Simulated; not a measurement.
The numbers below are computed, except where a source is named.
All-electron atom: At11+ in [Xe] 4f14 5d(3/2: 3, 5/2: 3) (the NIST ground configuration). Level of theory: Dirac Kohn-Sham, relativistic LDA (MacDonald-Vosko exchange, VWN5 correlation), spin-unpolarised, spherical densities, finite nucleus; Fermi nuclear charge, rms radius 5.5391 fm (a radial shooting solver on a logarithmic mesh with Libxc functionals).

Radial electron density D(r) = 4 pi r^2 rho(r):

```
   r/bohr * D(r) (the largest magnitude, 161, reaches the edge; | marks zero)
 0.000891 |   *
 0.001021 |    *
  0.00117 |     *
  0.00134 |       *
 0.001547 |        *
 0.001773 |          *
 0.002031 |            *
 0.002327 |              *
 0.002666 |                 *
 0.003055 |                    *
   0.0035 |                       *
 0.004009 |                          *
 0.004593 |                              *
 0.005263 |                                 *
 0.006029 |                                    *
 0.006908 |                                       *
 0.007978 |                                         *
  0.00914 |                                          *
  0.01047 |                                          *
    0.012 |                                          *
  0.01374 |                                        *
  0.01575 |                                       *
  0.01804 |                                      *
  0.02067 |                                     *
  0.02368 |                                      *
  0.02713 |                                         *
  0.03108 |                                             *
  0.03561 |                                                 *
   0.0408 |                                                    *
  0.04712 |                                                      *
  0.05398 |                                                     *
  0.06185 |                                                 *
  0.07085 |                                             *
  0.08118 |                                           *
    0.093 |                                            *
   0.1066 |                                               *
   0.1221 |                                                   *
   0.1399 |                                                   *
   0.1602 |                                              *
   0.1836 |                                      *
   0.2103 |                                *
    0.241 |                              *
   0.2783 |                                *
   0.3188 |                                   *
   0.3653 |                                  *
   0.4185 |                            *
   0.4794 |                     *
   0.5493 |               *
   0.6293 |           *
    0.721 |         *
    0.826 |        *
   0.9464 |      *
    1.084 |    *
    1.242 |  *
    1.435 |*
    1.644 |*
    1.883 *
    2.157 *
    2.472 *
    2.832 *
    3.244 *
```

D(r) has 4 maxima, at r = 0.0102, 0.0471, 0.131, 0.332 bohr, and minima at 0.0203, 0.0838, 0.237 bohr, inside which lie 2.05, 11.00, 30.13 electrons.

Time and hardware: the calculation behind this took 0.12 s on one thread (processor not recorded).
